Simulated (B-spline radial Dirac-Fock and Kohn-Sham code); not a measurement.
Method: multi-electron Dirac-Fock with separately optimised hole states, Breit and Lamb-shift corrections added in first order. Computed with a B-spline atomic structure program. Correlation and solid-state effects are left out.

Q: An atom or ion in its tabulated ground configuration has these computed binding energies (the last is its least bound level). Which is it?

```tsv
level	binding energy (eV)
1s	47549.3
2p1/2	8028.9
2p3/2	7432.9
3p3/2	2115.1
4p1/2	891.4
4p3/2	858.1
4d	737.1
```

A: Sm²³⁺: Z = 62 with 39 electrons, [Kr] 4d3. The hydrogen-like estimate √(E/Ry) = 59.1 for the K level lies 2.9 below Z (screening lowers it, relativity raises it); the outermost level, at 737.1 eV, fixes the charge.

Q: Identify the element and charge state from the binding energies below (tabulated ground configuration; the least bound level is included).

```csv
level,binding energy (eV)
K,187551.9
L1,45546.4
L3,35227.7
M1,18057.0
"M2,3",16007.2
```

A: Mt⁹⁴⁺: Z = 109 with 15 electrons, [Ne] 3s2 3p3. The hydrogen-like estimate √(E/Ry) = 117.4 for the K level lies 8.4 above Z (screening lowers it, relativity raises it); the outermost level, at 16007.2 eV, fixes the charge.
